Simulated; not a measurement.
`CB[SiH2]S` → `BC` + `[SiH]S`  (silylene formation by 1,1-elimination)

Isolated molecules relaxed with PBE0-D4/def2-TZVP; ΔE leaves out vibrations. CBS: MP2 limit from def2 TZ/QZ plus the TZ coupled-cluster correction, frozen cores. This one scheme is used for every species. Functionals use def2-TZVPP. One conformer a species, not always the lowest.

`CB[SiH2]S`:

Z-matrix (Å, degrees):
```
C
B 1 1.547
H 1 1.092 2 114.7
H 1 1.106 2 102.9 3 -113.9
H 1 1.091 2 116.2 3 130.8
Si 2 2.016 1 124.3 3 -153.4
H 2 1.201 1 119.2 3 30.3
S 6 2.149 2 108.6 1 1.6
H 6 1.492 2 110.1 1 122.4
H 6 1.492 2 111.0 1 -119.7
H 8 1.343 6 95.9 2 179.7
```

`BC`:

Cartesian coordinates in Å:
```
B -0.467 -0.389 -0.635
C 0.366 0.358 0.435
H -1.659 -0.277 -0.677
H 0.055 -1.148 -1.402
H -0.081 1.280 0.812
H 0.372 -0.343 1.289
H 1.414 0.521 0.178
```

`[SiH]S`:

```xyz
4

Si   -0.471   -0.908    0.424
S     0.434    0.784   -0.466
H    -0.514   -0.161    1.753
H     0.551    0.285   -1.711
```

```csv
species,BHLYP-D4 energy (Eh)
`CB[SiH2]S`,-754.87183
`BC`,-65.92657
`[SiH]S`,-688.88765
```

**Question.** Work out ΔE.

**Answer.** ΔE = (-65.92657) + (-688.88765) − (-754.87183) = 0.05761 Eh = +151.3 kJ/mol. CCSD(T)/CBS gives +148.4 kJ/mol.

Largest T1 diagnostic among the species: 0.016.

From r2SCAN to r2SCAN0 (25 % exact exchange), in def2-TZVPP and without D4, ΔE moves by +3.8 kJ/mol. In def2-TZVPP, CCSD(T) changes the Hartree–Fock value by +12.3 kJ/mol (the triples alone add +1.4 kJ/mol) and MP2 changes it by +22.9 kJ/mol. The D4 term adds +14.9 kJ/mol with B3LYP and +8.4 kJ/mol with PBE0; it sums over pairs of atoms, weighted by their polarisabilities, and B3LYP, whose exchange is more repulsive, gets the larger term.

B3LYP here is the variant with VWN-RPA as its local correlation; programs differ in this.

Wall-clock times of runs on species here (4 to 11 atoms): PBE0-D4/def2-TZVPP single point (3 runs), 1.3 to 3.6 s each; BHLYP-D4/def2-TZVPP single point (3 runs), 1.3 to 3.9 s each; CCSD(T)/def2-TZVPP single point (3 runs), 3.8 s to 6 min each; PBE0-D4/def2-TZVP relaxation (3 runs), 8.5 to 40 s each; PBE0-D4/def2-TZVP vibrational analysis (3 runs), 30 s to 2.7 min each. They ran on 2 threads of Arm Neoverse V2 (where recorded). Some hosts were shared with other jobs. The program was a development build.
